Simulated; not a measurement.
Values are calculated unless marked as measured or tabulated.
Sm, 62 electrons, occupied as [Xe] 4f6 6s2. Level of theory: Dirac Kohn-Sham, PBEsol, spin-unpolarised, spherical densities, finite nucleus; open shells are shared between the two j in proportion to 2j + 1; Fermi nuclear charge, rms radius 5.0819 fm (a radial shooting solver on a logarithmic mesh with Libxc functionals).

Spin-orbit splittings of the eigenvalues, e(l+1/2) - e(l-1/2), with zeta = 2 splitting/(2l+1) and mean radii in bohr:

shell  occ.  splitting (eV)  zeta (eV)  <r> j=l-1/2  <r> j=l+1/2
2p        6           602.4      401.6      0.08075      0.08737
3p        6           122.0      81.31       0.2443       0.2570
3d       10           26.50      10.60       0.2287       0.2326
4p        6           26.83      17.89       0.5933       0.6224
4d       10           4.793      1.917       0.6649       0.6753
4f        6          0.5406     0.1545        1.007        1.030
5p        6           3.544      2.363        1.595        1.693

The calculation behind this needed 0.21 s (wall time) on one thread (processor not recorded).
